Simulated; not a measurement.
Reactions of `C[Si](C)(C)[O][Cu]`.

Calculated with an electronic-structure code (gas phase, PBE0-D4/def2-TZVP geometries, no zero-point term in ΔE). CCSD(T)/CBS is the MP2 limit (def2-TZVPP, def2-QZVPP) plus CCSD(T) − MP2 in def2-TZVPP, frozen cores. This one scheme is used for every species, atoms too. Functionals use def2-TZVPP. B3LYP here is the variant with VWN-RPA as its local correlation; programs differ in this. Open shells (•) are unrestricted, without spin–orbit coupling. Spin–orbit coupling would lower the free atoms: a little for C, O, Si. Elements past krypton have def2 core potentials. Bonds to Br, Cu, Ge, I, Li are less sure, by a few kJ/mol each and by 10 to 20 or more in all where they break to atoms, as the def2 sets lack core-valence functions. Scalar relativity is left out up to krypton. Each species was taken in one conformer, which may not be the lowest.

```
                                                                                                         reaction  CCSD(T)/CBS(def2) (kcal/mol)
                                                              `C[Si](C)(C)[O][Cu]` → 3 C• + Cu• + 9 H• + O• + Si•                             ?
                                          `C[Si](C)(C)[O][Cu]` + `CC(C)(C)O` → `CC(C)(C)[O][Cu]` + `C[Si](C)(C)O`                           5.7
                                                         `C[Si](C)(C)[O][Cu]` + HBr → `[Cu][Br]` + `C[Si](C)(C)O`                         -32.2
                                `C[Si](C)(C)[O][Cu]` + `[SiH3]N[SiH3]` → `[SiH3][N]([SiH3])[Cu]` + `C[Si](C)(C)O`                           0.0
                                `C[Si](C)(C)[O][Cu]` + `[Li][c]1ccccc1` → `[Cu][c]1ccccc1` + `[Li][O][Si](C)(C)C`                         -36.1
                                            `C[Si](C)(C)[O][Cu]` + `c1ccccc1` → `[Cu][c]1ccccc1` + `C[Si](C)(C)O`                             ?
`C[Si](C)(C)[O][Cu]` + `CC(C)(C)[N]([GeH3])[Si](C)(C)C` → `C[Si](C)(C)[N]([GeH3])[Si](C)(C)C` + `CC(C)(C)[O][Cu]`                           8.9
                                               `C[Si](C)(C)[O][Cu]` + `CC(C)C` → `C[SiH](C)C` + `CC(C)(C)[O][Cu]`                          44.7
                                              `C[Si](C)(C)[O][Cu]` + `[Li][I]` → `[Cu][I]` + `[Li][O][Si](C)(C)C`                             ?
                                        `C[Si](C)(C)[O][Cu]` + `CC(C)(C)NN` → `C[Si](C)(C)NN` + `CC(C)(C)[O][Cu]`                          23.3
```

(1) Fill in the missing values. (An estimate is asked.)

Largest T1 diagnostic: 0.029, for `CC(C)(C)[O][Cu]`, so its coupled-cluster energy is less sure.

Answers

(1) The program gave: `C[Si](C)(C)[O][Cu]` → 3 C• + Cu• + 9 H• + O• + Si•: +1337.0 kcal/mol; `C[Si](C)(C)[O][Cu]` + `c1ccccc1` → `[Cu][c]1ccccc1` + `C[Si](C)(C)O`: +10.9 kcal/mol; `C[Si](C)(C)[O][Cu]` + `[Li][I]` → `[Cu][I]` + `[Li][O][Si](C)(C)C`: -16.6 kcal/mol.

Wall-clock times of runs on species here (2 to 31 atoms): PBE0-D4/def2-TZVPP single point (20 runs), 0.5 to 22 s each on 2 to 11 threads, plus one NVIDIA H100 GPU for 6 of the runs; MP2/def2-QZVPP single point (9 runs), 6.5 to 50 s each on 2 to 11 threads, plus one NVIDIA H100 GPU for 4 of the runs; PBE0-D4/def2-TZVP relaxation (20 runs), 2.4 to 89 s each on 2 to 11 threads, plus one NVIDIA H100 GPU for 7 of the runs; PBE0-D4/def2-TZVP vibrational analysis (14 runs), 3.5 s to 4.1 min each on 2 to 4 threads, plus one NVIDIA H100 GPU for 5 of the runs. They ran on various AMD EPYC, Arm Neoverse and Intel Xeon processors (where recorded). Some hosts and some GPUs were shared with other jobs. The program was a development build.
